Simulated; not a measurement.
`C=C([SiH3])[SiH2][SiH3]` + `C#CN` → `C#CN[SiH3]` + `C=C([SiH3])[SiH3]`  (cleavage of the Si–Si bond)

Program: an electronic-structure code. Geometries: PBE0-D4/def2-TZVP. ΔE: electronic, gas phase. CBS: MP2 limit from def2 TZ/QZ plus the TZ coupled-cluster correction, frozen cores. This one scheme is used for every species. DFT in def2-TZVPP. One conformer a species, not always the lowest.

`C=C([SiH3])[SiH2][SiH3]`:

Z-matrix (Å, degrees):
```
Si
C 1 1.866
H 1 1.488 2 110.5
H 1 1.487 2 109.3 3 120.7
H 1 1.488 2 110.4 3 -118.9
Si 2 1.869 1 121.0 3 58.9
C 2 1.337 1 119.4 3 -122.3
Si 6 2.343 2 111.0 1 64.6
H 6 1.491 2 110.1 1 -55.1
H 6 1.491 2 109.0 1 -174.3
H 7 1.089 2 122.3 1 -180.0
H 7 1.089 2 122.2 1 0.1
H 8 1.488 6 110.6 2 -62.4
H 8 1.488 6 110.3 2 177.5
H 8 1.488 6 110.2 2 57.5
```

`C#CN`:

Cartesian coordinates in Å:
```
C 0.131 1.148 -0.868
C 0.083 0.210 -0.119
N 0.089 -0.822 0.742
H 0.169 1.977 -1.532
H -0.615 -0.779 1.463
H 0.142 -1.734 0.314
```

`C#CN[SiH3]`:

Cartesian coordinates in Å:
```
C 1.190 -1.893 -0.767
C 0.821 -0.757 -0.620
N 0.371 0.485 -0.418
Si -0.918 0.867 0.689
H 1.524 -2.892 -0.905
H 0.826 1.212 -0.947
H -1.088 2.337 0.590
H -2.168 0.167 0.303
H -0.559 0.474 2.074
```

`C=C([SiH3])[SiH3]`:

Z-matrix (Å, degrees):
```
Si
C 1 1.866
H 1 1.488 2 110.5
H 1 1.488 2 110.5 3 -118.9
H 1 1.488 2 109.4 3 120.6
Si 2 1.866 1 121.1 3 59.5
C 2 1.337 1 119.4 3 -120.5
H 6 1.488 2 109.4 1 179.6
H 6 1.488 2 110.5 1 -59.8
H 6 1.488 2 110.5 1 59.0
H 7 1.089 2 122.3 1 -180.0
H 7 1.089 2 122.3 1 0.0
```

```
             level  ΔE (kJ/mol)
           ωB97X-V        -45.0
CCSD(T)/def2-TZVPP        -47.6
```

Q: What does CCSD(T)/CBS give? (Best estimate.)

A: The calculation gave: -47.5 kJ/mol. The listed levels differ from it by 2.5, -0.1 kJ/mol.

Largest T1 diagnostic among the species: 0.013.

The D4 term adds +4.2 kJ/mol with B3LYP and +2.8 kJ/mol with PBE0; it sums over pairs of atoms, weighted by their polarisabilities, and B3LYP, whose exchange is more repulsive, gets the larger term. In def2-TZVPP, CCSD(T) changes the Hartree–Fock value by +20.3 kJ/mol (the triples alone add +2.8 kJ/mol) and MP2 changes it by +12.4 kJ/mol.

B3LYP here is the variant with VWN-RPA as its local correlation; programs differ in this.

CCSD(T)/CBS has its own doubt, a few kJ/mol and more with outer-core shells, so smaller differences from it don't rank the levels.

Wall-clock times of runs on species here (6 to 15 atoms): PBE0-D4/def2-TZVPP single point (4 runs), 0.6 to 2.7 s each on 2 to 4 threads, plus one NVIDIA H100 GPU for one of the runs; wB97X-V/def2-TZVPP single point (4 runs), 1.6 to 7 s each on 2 to 4 threads, plus one NVIDIA H100 GPU for one of the runs; CCSD(T)/def2-TZVPP single point (4 runs), 3.3 to 89 s each on 2 to 4 threads, plus one NVIDIA H100 GPU for one of the runs; PBE0-D4/def2-TZVP vibrational analysis (2 runs), 15 to 92 s each on 2 threads. They ran on various AMD EPYC and Arm Neoverse processors (where recorded). Some hosts and some GPUs were shared, so the times are rough. The program was a development build.
